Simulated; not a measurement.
Results of a calculation; reference values are marked as such.
Q: These are the eigenvalues of the occupied orbitals of an atom or ion with whole-number occupations (eV). Level of theory: Dirac Kohn-Sham, LB94 model potential, spin-unpolarised, spherical densities, finite nucleus; Fermi nuclear charge, rms radius of each element as measured or else 0.836 A^(1/3) + 0.57 fm (a radial shooting solver on a logarithmic mesh with Libxc functionals).

1s1/2: -159453.2
2s1/2: -35653.55
2p1/2: -34815.46
2p3/2: -27887.45
3s1/2: -13105.44
3p1/2: -12725.37
3p3/2: -10998.48
3d3/2: -10425.18
3d5/2: -10091.91

Which element is it, and in what charge state? The configuration may be excited. Open shells, if any, fill j = l - 1/2 first.

A: Z = 103, lawrencium, charge +76: Lr76+ in [Ar] 3d9. The list shows which subshells hold electrons but not how many an open one holds; the 1s level, -5859.8 hartree, gives Z - s = 108.3 by -(Z - s)^2/2, which with screening and relativity narrows Z to a few neighbours, and the depths of the outer levels then fix element, charge and occupations together.

Cost: the run behind this needed 0.1 s on one thread (processor not recorded).
